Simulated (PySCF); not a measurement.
The same groups moved round the core (n-butane trifluoromethyl+silyl). Isolated molecules, 0 K electronic values unless said otherwise. One relaxed conformer stands for each flexible species; it need not be the lowest. Strings in code marks are SMILES. All members: neutral, multiplicity 1. Level: B3LYP-D3(BJ)/def2-TZVP // B3LYP-D3(BJ)/def2-SVP (PySCF), beside PBE-D3(BJ)/def2-TZVP // B3LYP-D3(BJ)/def2-SVP (PySCF) at the same geometries. B3LYP has the VWN-RPA correlation part, as in Gaussian. 

| species | HOMO–LUMO gap, PBE (eV) | HOMO–LUMO gap, B3LYP-D3(BJ) (eV) |
|---|---|---|
| `C[C@H]([C@@H](C)[SiH3])C(F)(F)F` (C–C–C–Si torsion 71°) | 7.06 | 8.69 |
| `C[C@@H]([SiH3])[C@H](C)C(F)(F)F` (Si–C–C–C torsion 66°) | 7.09 | 8.71 |
| `FC(F)(F)CCCC[SiH3]` | 7.14 | 8.75 |
| `CC[C@@](C)([SiH3])C(F)(F)F` (C–C–C–Si torsion 56°) | 7.16 | 8.86 |
| `C[C@@H](CC[SiH3])C(F)(F)F` (C–C–C–C torsion -64°, C–C–C–Si torsion -177°) | 7.18 | 8.81 |
| `CC[C@@H](C[SiH3])C(F)(F)F` (C–C–C–C torsion 173°, C–C–C–Si torsion -63°) | 7.37 | 9.11 |
| `CCC[C@@H]([SiH3])C(F)(F)F` (C–C–C–C torsion 176°, C–C–C–Si torsion 59°) | 7.41 | withheld |

Question: Fit y = a + b·x, y being the HOMO–LUMO gap at the first level, to the 6 complete rows by least squares, with x = the PBE value in eV. Give a, b and the rms residual, and predict the withheld value.

Answer: Means of the 6 rows: x̄ = 7.1667, ȳ = 8.8217 eV. Σ(x − x̄)² = 0.059533 and Σ(x − x̄)(y − ȳ) = 0.082733, so b = 1.390 and a = ȳ − b·x̄ = -1.140 eV. The rms residual is 0.028 eV. At x = 7.41 the line gives 9.16 eV, outside the range of the fitted rows. The run for `CCC[C@@H]([SiH3])C(F)(F)F` (C–C–C–C torsion 176°, C–C–C–Si torsion 59°) gave 9.14 eV, so the line is off by 0.02 eV, within twice the rms residual.

Codes: PySCF.
